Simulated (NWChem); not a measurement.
AlH₄OF; SMILES of its parts O.[F][AlH2]

```xyz
7

Al     0.6919    -0.2164     0.0369
H      1.4507    -0.3227     1.4251
H      1.4313     0.0449    -1.3524
F     -0.7703    -1.0812    -0.0669
O     -0.4366     1.4502     0.1347
H     -1.3158     1.0369     0.0806
H     -0.3616     2.0484    -0.6210
```
Atoms are numbered in this order, from 1.

Program: NWChem. Pople sets run with spherical d functions. Coordinates come from a PBE0/def2-SVP optimisation. Atomic charges in e: unrestrained fits to the electrostatic potential beside Mulliken populations; buried atoms are poorly determined by the fit.

Q: Estimate the computed values for Hartree-Fock/6-31G*. Quantities: ESP Al1; Mulliken Al1; ESP F4; Mulliken F4; ESP O5; Mulliken O5; relative RMS misfit of the potential (%).

A: The ESP Al1 is 0.96 and the Mulliken Al1 comes out as 0.95. The ESP F4 is -0.51 and the Mulliken F4 is -0.64. The ESP O5 is -0.70 and the Mulliken O5 is -0.92. The relative RMS misfit of the potential (%) is 16.
